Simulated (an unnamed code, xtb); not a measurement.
One start, two levels: H8O2Si3 (intended: SMILES O[Si](O)([SiH3])[SiH3]), every atom displaced at random, sigma 0.30 A.

```xyz
13

O      1.8328     0.4897     0.3758
Si     0.9019    -0.0241    -0.2111
O      1.0239    -0.9171    -1.3269
Si    -0.8801     2.0844    -0.4209
Si    -0.3179    -1.3416     1.2042
H      2.7150    -0.5829     0.3490
H      0.1256    -0.8725    -1.8887
H      0.3090     2.8127    -1.4025
H     -1.1487     2.3849     0.9109
H     -1.8949     0.6272    -1.5910
H     -1.7003    -1.6615     0.4006
H     -1.5625    -0.4839     2.4005
H      0.5962    -2.5151     1.2001
```
Charge 0, spin multiplicity 1.

With GFN2-xTB as run in xtb the first stationary point (minimum) lies 1613.5 kJ/mol below the start; the intended bonds are there; point group C1.

Problem. What does B3LYP (VWN5)/def2-TZVP, restricted as run in the unnamed code give from the same start?

Solution. The same connectivity: the first stationary point (minimum) lies 1547.8 kJ/mol below the start; the intended bonds are there; point group C1.
Bonds (Å): O1–Si2 1.652, O1–H6 0.962, Si2–O3 1.663, Si2–Si4 2.360, Si2–Si5 2.374, O3–H7 0.961, Si4–H8 1.484, Si4–H9 1.484, Si4–H10 1.487, Si5–H11 1.488, Si5–H12 1.484, Si5–H13 1.488; angles (°): Si2–O1–H6 118.3, O1–Si2–O3 106.9, O1–Si2–Si4 104.6, O1–Si2–Si5 111.2, O3–Si2–Si4 111.7, O3–Si2–Si5 108.6, Si4–Si2–Si5 113.7, Si2–O3–H7 119.1, Si2–Si4–H8 111.1, Si2–Si4–H9 110.9, Si2–Si4–H10 109.1, H8–Si4–H9 109.1, H8–Si4–H10 108.5, H9–Si4–H10 108.0 (the first ones only). B3LYP (VWN5): Another start of this set ends 0.69 kJ/mol lower at this level (same bonds; that end against this one: another conformation, H–O–Si–O torsions 78° against 54/158°; Cs). Bonds are judged by distance (1.2 times the sum of covalent radii, 1.32 for bridging hydrogen, 1.5 where pieces are held stiffly; atoms across a flat four-ring of two O, N, S or halogen bridges, and doubly bridged s-block atoms, are not joined).
